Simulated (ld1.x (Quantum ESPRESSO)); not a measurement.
Values are calculated unless marked as measured or tabulated.
**Hardness and transferability of assorted potentials**

Generated with ld1.x 7.5 (TM, RRKJ, ultrasoft, PAW), atompaw 4.2 or ONCVPSP 4.0.1. The cutoff is in Ry: for ld1.x and atompaw files where the sum of valence levels is converged to 10 mRy in a Bessel basis, for ONCV files where the hardest occupied wave has 1 mHa per electron of residual kinetic energy. The error is the largest all-electron minus pseudo excitation energy over each file’s own four to seven test configurations (ionisations up to +4, promotions, holes and added fractions of an electron), all of which were solved. The labels leave out finer settings (local radius, basis sizes, second energies), which also bear on the numbers. Spin-polarised tests are not counted. The rows are a selection from randomly drawn settings: files with unsolved tests, undetermined cutoffs or missed reference levels are left out.

A true bound ghost makes a file unfit for plane-wave use even where its test errors are small: the radial tests pick states by their node count and pass the ghost by.

| element | potential | cutoff (Ry) | largest error (meV) | bound ghosts |
| --- | --- | --- | --- | --- |
| P | ultrasoft, PBE, scalar-relativistic, rc 0.80/0.75/0.90 (spd), local smoothed, core correction no, reference 2s2 2p6 3s1.75 3p3.25 | 230 | -317 | none |
| Ti | PAW, PBEsol, scalar-relativistic, rc 1.75/1.85/1.75 (spd), local smoothed, core correction yes, reference 3s2 3p6 3d2 4s2 4p0 | 35 | +86 | none |
| Ga | TM, PBE, scalar-relativistic, rc 1.30/1.55/1.40 (spd), local smoothed, core correction no, reference 4s1 4p0 | 40 | +371 | d, s |
| Ga | RRKJ, LDA (PZ), scalar-relativistic, rc 1.40/1.70/1.20 (spd), local s, core correction yes, reference 3d10 4s1.75 4p1.25 | 160 | -557 | none |
| Bi | ultrasoft, revPBE, scalar-relativistic, rc 2.00/2.50/1.95 (spd), local smoothed, core correction no, reference 5d10 6s1.75 6p3.25 | 35 | +14 | none |
| At | TM, PBE, non-relativistic, rc 1.45/1.75/1.10 (spd), local smoothed, core correction yes, reference 5d10 6s2 6p5 | 120 | +238 | s |

Question: Fill in the row for Te: TM semilocal, PBE, scalar-relativistic, rc 1.85/1.60 (sp), local p, core correction no, reference 5s2 5p4.

Answer: cutoff 45 Ry, largest error +130 meV, bound ghosts: none.

Question: Fill in the row for Cl: TM, LDA (PZ), scalar-relativistic, rc 0.90/1.05 (sp), local smoothed, core correction yes, reference 3s2 3p5.

Answer: cutoff 120 Ry, largest error +4.7 meV, bound ghosts: s.

Time and hardware: 8 timed runs behind this took 1.3 to 3 s of wall time each (median 1.7 s), on one thread (processor not recorded).
